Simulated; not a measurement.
Polarisability of the protactinium ion Pa+, [Rn] 5f2 7s2, at imaginary frequency. All-electron calculation, scalar-relativistic Kohn-Sham, LB94 model potential, spin-polarised, spherical densities, finite nucleus; open shells are filled with parallel spins first (spin-orbit coupling, left out, can overturn this in heavy ions); Fermi nuclear charge, rms radius 5.6995 fm. Program: a radial shooting solver on a logarithmic mesh with Libxc functionals. Response by self-consistent Sternheimer equations with the Hartree and adiabatic LDA kernel, the relativistic mass of each level held fixed and spin-orbit coupling left out.

w (hartree),alpha1(iw) (bohr^3)
0.00266,71.33
0.0143,71.00
0.0360,69.21
0.0697,64.04
0.118,54.10
0.186,40.88
0.280,28.25
0.413,18.76
0.605,12.38
0.892,8.048
1.35,4.952
2.12,2.759
3.59,1.329
6.94,0.4925
17.5,0.1112

Static values: alpha1 = 71.34 bohr^3 (10.57 angstrom^3; uncoupled 134.9). C6 = 902.2, triple-dipole C9 = 44710 atomic units. One-pole (London) frequency 4 C6 / (3 alpha1^2) = 0.236 hartree, against 0.489 for minus the highest occupied eigenvalue.

Time and hardware: the run behind this needed 5 s of wall time on one thread (processor not recorded).
